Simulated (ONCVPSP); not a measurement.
# Transferability test, ONCV potential for platinum (Pt)

ONCVPSP 4.0.1 input, shortened (lines: element, Z, core and valence counts, functional; n l f; lmax; l rc ep ncon nbas qcut; lloc lpopt rc5 dvloc0; l nproj debl; icmod fcfact rcfact), revPBE, scalar-relativistic:

```
  Pt 78.00   12    3  -102130      upf
    1    0    2.00
    2    0    2.00
    2    1    6.00
    3    0    2.00
    3    1    6.00
    3    2   10.00
    4    0    2.00
    4    1    6.00
    4    2   10.00
    4    3   14.00
    5    0    2.00
    5    1    6.00
    5    2    9.00
    6    0    0.50
    6    1    0.50
    2
    0    2.05    0.00    4    8    2.70
    1    2.85    0.00    3    6    3.00
    2    2.00    0.00    3    8    6.50
    4    5    1.65    1.00
    0    2    1.20
    1    3    1.20
    2    2    2.20
    0    0.00    0.00
```

Energies are relative to the spin-unpolarised reference configuration 5d9 6s0.5 6p0.5; without spin polarisation the order of configurations can differ from experiment. Not all tests gave a result: 1 of 4 tests not solved or not reliable.

| valence configuration | charge | ΔE all-electron (eV) | error AE − PS (meV) |
| --- | --- | --- | --- |
| 5d9 6s1 6p0 | 0 | -2.440 | +1.4 |
| 5d9 6s0 6p0 | +1 | 6.632 | -0.1 |
| 5d9.5 6s0.5 6p0 | 0 | -2.580 | -5.3 |

Levels in the configuration 5d9.5 6s0.5 6p0:

```
level  all-electron (eV)  pseudo (eV)
   5d             -5.193       -5.185
   6s             -5.151       -5.163
```

Note: ghosts flagged at negative energy: s at -1.86 eV; GHOST(+) flagged for p at 80.5 eV. A true bound ghost makes a file unfit for plane-wave use.

Timing: the ONCVPSP run behind this took 7.2 s of wall time on one thread (processor not recorded).
